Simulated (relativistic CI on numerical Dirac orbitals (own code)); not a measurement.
## Electric-dipole transitions in Mt⁶⁷⁺

Calculated at this level of theory: Dirac-Coulomb-Breit CI, KLI orbitals optimised for each configuration, QED by a radiative potential, unscaled Slater integrals (own radial code, finite nucleus).

Configuration list (outside the closed core [Ar] 3d10): 4s²4p⁶4d⁶, 4s²4p⁶4d⁵4f, 4s²4p⁵4d⁷, 4s²4p⁴4d⁸, 4s4p⁶4d⁷, 4s4p⁶4d⁶4f, 4p⁶4d⁸, 4s²4p⁶4d⁵5s, 4s4p⁵4d⁸, 4s²4p⁶4d⁵5d, 4s²4p⁴4d⁷5s, 4s²4p⁶4d⁴5s², 4s²4p⁶4d⁵6s, 4s4p⁶4d⁶5s, 4s4p⁶4d⁵5s², 4p⁶4d⁷5s. Levels of other configurations are missing.

| λ vac (nm) | Lower | Upper | A (s⁻¹) | log gf | S velocity/length |
| --- | --- | --- | --- | --- | --- |
| 2.2314 | 4s²4p⁶4d⁶ ³P2 [2] | 4s²4p⁶4d⁵4f ³D°1 [144] | 2.97e+12 | -0.18 | 0.76 |
| 2.2353 | 4s²4p⁶4d⁶ ³F4 [1] | 4s²4p⁶4d⁵4f ³D°3 [136] | 8.61e+12 | 0.65 | 0.74 |
| 2.2410 | 4s²4p⁶4d⁶ ³P2 [2] | 4s²4p⁶4d⁵4f ³P°1 [141] | 5.51e+12 | 0.10 | 0.78 |
| 2.2495 | 4s²4p⁶4d⁶ ³F4 [1] | 4s²4p⁶4d⁵4f ³F°4 [132] | 4.91e+12 | 0.53 | 0.77 |
| 2.2498 | 4s²4p⁶4d⁶ ³F4 [1] | 4s²4p⁶4d⁵4f ³G°3 [131] | 2.21e+12 | 0.07 | 0.74 |
| 2.2520 | 4s²4p⁶4d⁶ ³P0 [3] | 4s²4p⁶4d⁵4f ³D°1 [151] | 5.41e+12 | 0.09 | 0.79 |
| 2.2568 | 4s²4p⁶4d⁶ ³P2 [2] | 4s²4p⁶4d⁵4f ³D°3 [136] | 4.93e+12 | 0.42 | 0.80 |
| 2.2574 | 4s²4p⁶4d⁶ ³P0 [3] | 4s²4p⁶4d⁵4f ³D°1 [149] | 5.92e+12 | 0.13 | 0.78 |
| 2.2591 | 4s²4p⁶4d⁶ ³F4 [1] | 4s²4p⁶4d⁵4f ³F°4 [127] | 8.20e+12 | 0.75 | 0.78 |
| 2.2606 | 4s²4p⁶4d⁶ ³F4 [1] | 4s²4p⁶4d⁵4f ³D°3 [126] | 2.26e+12 | 0.08 | 0.74 |
| 2.2614 | 4s²4p⁶4d⁶ ³P2 [2] | 4s²4p⁶4d⁵4f ³S°1 [135] | 3.29e+12 | -0.12 | 0.76 |
| 2.2680 | 4s²4p⁶4d⁶ ³P2 [2] | 4s²4p⁶4d⁵4f ³F°2 [133] | 4.63e+12 | 0.25 | 0.76 |
| 2.2779 | 4s²4p⁶4d⁶ ³P2 [2] | 4s²4p⁶4d⁵4f ³P°2 [129] | 5.97e+12 | 0.37 | 0.75 |
| 2.2826 | 4s²4p⁶4d⁶ ³P2 [2] | 4s²4p⁶4d⁵4f ³D°3 [126] | 5.67e+12 | 0.49 | 0.76 |
| 2.2872 | 4s²4p⁶4d⁶ ³F4 [1] | 4s²4p⁶4d⁵4f ³G°5 [117] | 1.26e+12 | 0.04 | 0.76 |
| 2.2916 | 4s²4p⁶4d⁶ ³F4 [1] | 4s²4p⁶4d⁵4f ³G°5 [116] | 1.06e+12 | -0.04 | 0.76 |
| 2.2952 | 4s²4p⁶4d⁶ ³P2 [2] | 4s²4p⁶4d⁵4f ³F°3 [121] | 9.65e+11 | -0.27 | 0.77 |
| 2.2970 | 4s²4p⁶4d⁶ ³F4 [1] | 4s²4p⁶4d⁵4f ³G°5 [112] | 7.72e+12 | 0.83 | 0.77 |
| 2.6465 | 4s²4p⁶4d⁶ ³G5 [7] | 4s²4p⁵4d⁷ ³F°4 [181] | 9.86e+11 | -0.03 | 0.72 |
| 2.6525 | 4s²4p⁶4d⁶ ³H6 [8] | 4s²4p⁵4d⁷ ³G°5 [180] | 1.15e+12 | 0.13 | 0.72 |
| 2.6754 | 4s²4p⁶4d⁶ ³F4 [1] | 4s²4p⁵4d⁷ ³D°3 [54] | 6.73e+11 | -0.30 | 0.76 |
| 2.7027 | 4s²4p⁶4d⁶ ³H6 [8] | 4s²4p⁵4d⁷ ³H°6 [174] | 9.90e+11 | 0.15 | 0.79 |
| 2.7173 | 4s²4p⁶4d⁶ ³G5 [7] | 4s²4p⁵4d⁷ ³H°5 [170] | 8.92e+11 | 0.04 | 0.85 |
| 2.7232 | 4s²4p⁶4d⁶ ⁵D4 [5] | 4s²4p⁵4d⁷ ⁵D°4 [163] | 7.13e+11 | -0.15 | 0.84 |
| 2.7767 | 4s²4p⁶4d⁶ ³F4 [1] | 4s²4p⁵4d⁷ ³G°5 [48] | 5.22e+11 | -0.18 | 0.91 |
| 2.8968 | 4s²4p⁶4d⁶ ⁵D3 [4] | 4s²4p⁶4d⁵4f ³F°4 [140] | 6.78e+11 | -0.11 | 0.70 |
| 2.9134 | 4s²4p⁶4d⁶ ⁵D4 [5] | 4s²4p⁶4d⁵4f ³G°5 [138] | 1.10e+12 | 0.19 | 0.70 |
| 2.9328 | 4s²4p⁶4d⁶ ³G5 [7] | 4s²4p⁶4d⁵4f ³H°6 [143] | 1.11e+12 | 0.27 | 0.70 |
| 2.9584 | 4s²4p⁶4d⁶ ³H6 [8] | 4s²4p⁶4d⁵4f ³I°7 [139] | 1.20e+12 | 0.37 | 0.70 |
| 2.9956 | 4s²4p⁶4d⁶ ³F4 [1] | 4s²4p⁶4d⁵4f ³G°5 [41] | 6.46e+11 | -0.02 | 0.64 |

Terms are leading LS components. Brackets give the number of a level in order of energy, since labels repeat. The list gives strong lines, with weight on those to low levels, among the lowest 200 of 2774 levels, so that lines to higher ones, which can be the strongest, are missing. Levels whose partners in the same complex of configurations lie outside the list can be far off, and so can their lines. Rates are taken at the computed energies, electric ones in the length gauge. A velocity-to-length ratio far from 1 marks an uncertain rate.

At this charge energies of transitions that change n are usually good to better than 1 %, and those within a shell (Δn = 0) to a few per cent.

LS names give the leading component of a level, which can be under half, so a name can repeat, a term be missing and a line seem to break the LS rules.

Run time: the run behind this took 2.8 s of wall time on one thread (processor not recorded).
